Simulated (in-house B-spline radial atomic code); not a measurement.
Ionisation energies along the 87-electron series, configuration [Xe] 4f14 5d10 5f7 6s2, as differences of self-consistent energies. Dirac energy differences include first-order Breit, QED and recoil terms. NIST's values go from ground level to ground level; the uncertainty of those that are theory runs from under 0.1 % in few-electron ions to several per cent in heavy many-electron ones. Computed with an all-electron radial atomic-structure program (B-spline basis): Dirac-Hartree-Fock, average of the configuration, finite nuclei.

For ions that NIST doesn't list, the configuration is carried over from the isoelectronic series.

| ion | configuration after | ionisation energy (eV) | IE/(q+1)² (eV) | Breit and QED recoil part (eV) |
| --- | --- | --- | --- | --- |
| Hs21+ | [Xe] 4f14 5d10 5f6 6s2 | 494.3 | 1.0213 | 0.12424 |
| Mt22+ | [Xe] 4f14 5d10 5f6 6s2 | 532.9 | 1.0073 | 0.11967 |
| Ds23+ | [Xe] 4f14 5d10 5f6 6s2 | 572.6 | 0.99403 | 0.11401 |
| Rg24+ | [Xe] 4f14 5d10 5f6 6s2 | ? | ? | ? |
| Cn25+ | [Xe] 4f14 5d10 5f6 6s2 | 655.4 | 0.9696 | 0.099254 |
| Fl27+ | [Xe] 4f14 5d10 5f6 6s2 | 742.9 | 0.94761 | 0.079605 |
| Mc28+ | [Xe] 4f14 5d10 5f6 6s2 | ? | ? | ? |
| Lv29+ | [Xe] 4f14 5d10 5f6 6s2 | 835.0 | 0.92772 | 0.054725 |
| Ts30+ | [Xe] 4f14 5d10 5f6 6s2 | ? | ? | ? |
| Og31+ | [Xe] 4f14 5d10 5f6 6s2 | 931.5 | 0.90966 | 0.024201 |

Task: Fill in the row of Rg24+.

Result: ionisation energy (eV): 613.4; IE/(q+1)² (eV): 0.98148; Breit and QED recoil part (eV): 0.10723.

Task: Fill in the row of Mc28+.

Result: ionisation energy (eV): 788.4; IE/(q+1)² (eV): 0.93742; Breit and QED recoil part (eV): 0.067855.

Task: Fill in the row of Ts30+.

Result: ionisation energy (eV): 882.7; IE/(q+1)² (eV): 0.91848; Breit and QED recoil part (eV): 0.040196.

Timing: 20 timed runs behind this needed 0.6 to 2 s of wall time each (median 1.3 s), on one thread (processor not recorded).
